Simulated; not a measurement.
Reactions of CH$_{8}$GaNSi, SMILES `N[CH2][GaH][SiH3]`.

Calculated with an electronic-structure code (gas phase, PBE0-D4/def2-TZVP geometries, no zero-point term in ΔE). CCSD(T)/CBS is the MP2 limit (def2-TZVPP, def2-QZVPP) plus CCSD(T) − MP2 in def2-TZVPP, frozen cores. This one scheme is used for every species, atoms too. No spin–orbit coupling; open shells (•) take unrestricted orbitals. Spin–orbit coupling would lower the free atoms: a little for C, Si; clearly for Ga. For Ga outer-core shells are correlated without core-valence functions, so the limit isn't a true one: a few kJ/mol of doubt a bond, and 10 to 20 or more in all where bonds break to atoms. Scalar relativity is left out up to krypton. One conformer a species, not always the lowest.

Task: Order these by ΔE at CCSD(T)/CBS, lowest first. (Best estimate.)
A. `N[CH2][GaH][SiH3]` → `[CH2]` (triplet) + `[NH2][GaH][SiH3]`
B. `N[CH2][GaH][SiH3]` → `C[SiH](N)[GaH2]`
C. `N[CH2][GaH][SiH3]` → `CN[SiH2][GaH2]`
D. `N[CH2][GaH][SiH3]` + H₂ → `[SiH3][GaH2]` + CH₃NH₂
E. `N[CH2][GaH][SiH3]` + HCl → `[SiH3][GaH][Cl]` + CH₃NH₂
F. `N[CH2][GaH][SiH3]` + H₂ → `[CH3][GaH][SiH3]` + NH₃
G. `N[CH2][GaH][SiH3]` → C• + Ga• + 8 H• + N• + Si•
H. `N[CH2][GaH][SiH3]` + `BC[SiH2]F` → `[BH2][GaH][SiH3]` + `NCC[SiH2]F`

Result: E (-1.57 eV), B (-1.40 eV), F (-1.19 eV), C (-0.56 eV), D (-0.34 eV), H (+0.51 eV), A (+3.26 eV), G (+38.15 eV).

Largest T1 diagnostic: 0.015, for `[NH2][GaH][SiH3]`.

Wall times of runs on species here (2 to 13 atoms): PBE0-D4/def2-TZVPP single point (15 runs), 0.05 to 4.9 s each on 2 to 4 threads; PBE0-D4/def2-TZVP vibrational analysis (14 runs), 0.15 s to 2.9 min each on 2 to 4 threads, plus one NVIDIA H100 GPU for one of the runs. They ran on various AMD EPYC and Arm Neoverse processors (where recorded). Some hosts and some GPUs were shared, so the times are rough. The program was a development build.
